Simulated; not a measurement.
Mn tetrabenzoporphyrin (C₃₆H₂₀MnN₄). Total charge 0; quartet. Geometry PBE-D4/def2-SVP.

Cartesian coordinates in Å:
```
C -4.614 4.812 0.653
C -3.502 5.623 0.996
C -2.208 5.097 1.024
C -2.036 3.736 0.700
C -3.148 2.926 0.356
C -4.451 3.463 0.331
C -2.620 1.607 0.086
C -3.395 0.513 -0.289
C -2.913 -0.757 -0.553
N -1.579 -1.151 -0.487
C -1.556 -2.502 -0.829
C -0.428 -3.301 -0.891
C 0.872 -2.881 -0.622
N 1.244 -1.599 -0.250
C 2.620 -1.608 -0.082
C 3.395 -0.513 0.291
C 2.914 0.757 0.553
N 1.579 1.151 0.489
C 1.556 2.502 0.829
C 0.428 3.300 0.893
C -0.873 2.880 0.626
N -1.244 1.598 0.254
C 2.899 2.981 1.115
C 3.405 4.236 1.495
C 4.786 4.360 1.695
C 5.648 3.253 1.519
C 5.145 2.001 1.141
C 3.760 1.875 0.940
C 3.147 -2.927 -0.350
C 4.450 -3.465 -0.325
C 4.613 -4.814 -0.646
C 3.501 -5.625 -0.990
C 2.207 -5.099 -1.018
C 2.035 -3.738 -0.694
C -2.899 -2.980 -1.119
C -3.404 -4.235 -1.502
C -4.785 -4.357 -1.705
C -5.647 -3.250 -1.530
C -5.145 -1.999 -1.148
C -3.759 -1.874 -0.943
H -5.621 5.257 0.641
H -3.665 6.682 1.245
H -1.351 5.734 1.291
H -5.320 2.842 0.065
H -4.477 0.672 -0.383
H -0.568 -4.352 -1.176
H 4.477 -0.672 0.384
H 0.568 4.351 1.177
H 2.742 5.104 1.634
H 5.209 5.331 1.993
H 6.729 3.378 1.683
H 5.824 1.145 1.007
H 5.320 -2.844 -0.059
H 5.620 -5.258 -0.633
H 3.663 -6.684 -1.238
H 1.351 -5.736 -1.286
H -2.741 -5.101 -1.641
H -5.208 -5.327 -2.006
H -6.727 -3.375 -1.696
H -5.823 -1.142 -1.013
Mn 0.000 -0.001 0.001
```

Single mean-field runs in def2-SVP, def2-TZVP are fitted with def2-universal-jkfit. At HF/STO-3G, PBE-D4/def2-TZVP, r2SCAN-D4/def2-TZVP, PBE0-D4/def2-TZVP the charge 0 quartet is spin-contaminated (final ⟨S²⟩ up to 9.99, 3.75 for a pure state). The order of the spin states hangs on the level: the sextet lies 0.51 eV below the quartet at PBE0-D4/def2-TZVP, but 0.39 eV above it at PBE-D4/def2-TZVP.

Problem. Estimate the α-spin orbital energies around the gap (eV) with HF/STO-3G, PBE-D4/def2-TZVP, r2SCAN-D4/def2-TZVP, PBE0-D4/def2-SVP, PBE0-D4/def2-TZVP.

Solution. 
| orbital | HF/STO-3G | PBE-D4/def2-TZVP | r2SCAN-D4/def2-TZVP | PBE0-D4/def2-SVP | PBE0-D4/def2-TZVP |
| --- | --- | --- | --- | --- | --- |
| HOMO−5 | -7.94 | -6.12 | -6.30 | -7.02 | -7.09 |
| HOMO−4 | -7.76 | -6.11 | -6.29 | -6.67 | -7.08 |
| HOMO−3 | -7.41 | -5.70 | -5.99 | -6.60 | -6.82 |
| HOMO−2 | -6.12 | -5.27 | -5.69 | -6.58 | -6.61 |
| HOMO−1 | -5.18 | -5.22 | -5.35 | -5.80 | -5.93 |
| HOMO | -3.21 | -4.60 | -4.63 | -5.09 | -5.06 |
| LUMO | 4.38 | -2.90 | -2.95 | -2.33 | -2.41 |
| LUMO+1 | 6.56 | -2.87 | -2.86 | -2.25 | -2.35 |
| LUMO+2 | 7.28 | -2.86 | -2.83 | -0.91 | -1.23 |
| LUMO+3 | 7.38 | -1.85 | -1.72 | -0.75 | -1.00 |
| LUMO+4 | 7.44 | -1.71 | -1.55 | -0.71 | -0.85 |
| LUMO+5 | 7.79 | -1.62 | -1.48 | -0.62 | -0.79 |
| β HOMO | -4.17 | -3.81 | -3.78 | -4.84 | -4.63 |
| β LUMO | 3.44 | -3.55 | -3.33 | -2.57 | -2.63 |

Run times: 5 timed runs behind this (inputs of 61 atoms) needed 8 s to 1.8 min of wall time each (median 39 s), on one NVIDIA H100 GPU, with 4 threads of AMD EPYC 7R13. Among them: PBE0-D4/def2-SVP single point, 32 s; PBE-D4/def2-TZVP single point, 39 s; r2SCAN-D4/def2-TZVP single point, 51 s; PBE0-D4/def2-TZVP single point, 1.8 min. Launch command: `dft run in.yaml --threads 4 --pin off --events-out ev --progress --plain --max-ram 46080MiB --backend cuda --devices 0, --max-vram 37GiB`. Each time covers all that its run computed. The hosts and some GPUs were shared, and the program was a development build.
